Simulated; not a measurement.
Consider the formal hydrolysis of the Si–Cl bond: `C[SiH](Cl)[SbH2]` + H₂O → `C[SiH](O)[SbH2]` + HCl.

Calculated with an electronic-structure code (gas phase, PBE0-D4/def2-TZVP geometries, no zero-point term in ΔE). CCSD(T)/CBS adds triple-zeta CCSD(T) − MP2 to the extrapolated MP2 energy (def2 sets, frozen cores). This one scheme is used for every species. Functionals use def2-TZVPP. Elements past krypton have def2 core potentials. For Sb outer-core shells are correlated without core-valence functions, which leaves a few kJ/mol of doubt a bond. One conformer a species, not always the lowest.

| level | ΔE (kJ/mol) | difference from CCSD(T)/CBS |
| --- | --- | --- |
| PBE-D4 | 21.0 | 3.6 |
| PBE0-D4 | 20.8 | 3.4 |
| ωB97M-V | 14.6 | -2.8 |
| B2PLYP | 11.4 | -6.0 |
| PBE | 18.9 | 1.5 |
| PBE0 | 18.9 | 1.5 |
| CCSD(T)/def2-TZVPP | 11.1 | -6.3 |
| SCS-MP2/def2-QZVPP | 15.5 | -1.9 |
| HF/CBS(def2) | 6.8 | -10.6 |
| CCSD/CBS(def2) | 15.9 | -1.5 |
| CCSD(T)/CBS | 17.4 | 0 |

Largest T1 diagnostic among the species: 0.013.

In def2-TZVPP, CCSD(T) changes the Hartree–Fock value by +4.0 kJ/mol (the triples alone add +1.5 kJ/mol) and MP2 changes it by +9.0 kJ/mol. The D4 term adds +3.7 kJ/mol with B3LYP and +2.0 kJ/mol with PBE0; it sums over pairs of atoms, weighted by their polarisabilities, and B3LYP, whose exchange is more repulsive, gets the larger term.

B3LYP here is the variant with VWN-RPA as its local correlation; programs differ in this.

CCSD(T)/CBS has its own doubt, a few kJ/mol and more with outer-core shells, so smaller differences from it don't rank the levels.

Wall-clock times of runs on species here (2 to 11 atoms): B97M-V/def2-TZVPP single point (3 runs), 0.55 to 12 s each; PBE-D4/def2-TZVPP single point (4 runs), 0.25 to 3.3 s each; wB97M-V/def2-TZVPP single point (4 runs), 0.55 to 15 s each; CCSD(T)/def2-TZVPP single point (4 runs), 0.25 s to 4.1 min each. They ran on 2 to 4 threads of Arm Neoverse V1 (where recorded). Some hosts were shared, and the program was a development build.
